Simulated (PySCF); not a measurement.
**Polonium: a sound run and one with changed settings**

Sound run: Po [Xe] 4f14 5d10 6s2 6p4, Po⁺ [Xe] 4f14 5d10 6s2 6p3. Computed with PySCF 2.14 in def2-SVP with the def2 core potential (60 electrons) (4s4p2d, 26 functions), with a scalar-relativistic core potential. In the sound run the correlated levels freeze 5s2 5p6 5d10 outside the core potential. The sound run starts from symmetry-adapted Hartree-Fock orbitals and uses a fine grid where one is needed.

Changed run: initial guess 1e, at most 50 SCF cycles, level shift 0.1 hartree.

```csv
species,method,sound run (hartree),changed run (hartree),converged
Po,UHF,-236.71947,-236.71947,yes
Po,M06-2X,-237.67037,-237.67037,yes
Po,PBE0,-237.78920,-237.78920,yes
Po,MP2,-236.77036,-236.76507,yes
Po,CCSD(T),-236.78200,-236.78200,yes
Po⁺,UHF,-236.45370,-236.45370,yes
Po⁺,M06-2X,-237.37493,-237.37493,yes
Po⁺,PBE0,-237.48630,-237.48630,yes
Po⁺,MP2,-236.48978,-236.48608,yes
Po⁺,CCSD(T),-236.49961,-236.49961,yes
```

Ionisation energy of Po:

```tsv
method	sound run (eV)	changed run (eV)
UHF	7.232	7.232
M06-2X	8.039	8.039
PBE0	8.242	8.242
MP2	7.635	7.592
SCS-MP2	7.646	7.602
CCSD	7.679	7.679
CCSD(T)	7.684	7.684
```

A level shift leaves the converged SCF energy unchanged but raises the virtual orbital energies, which shrinks MP2 if it is not removed.

For comparison, NIST gives 8.418 eV between the lowest levels.

Timing: 20 of the runs behind this (PySCF) took 0.01 to 1.6 s of wall time each (median 0.17 s), on one thread of Arm Neoverse N1. The hosts were shared with other jobs, which can slow a run. Work shared with other runs, such as the integrals, isn't counted.
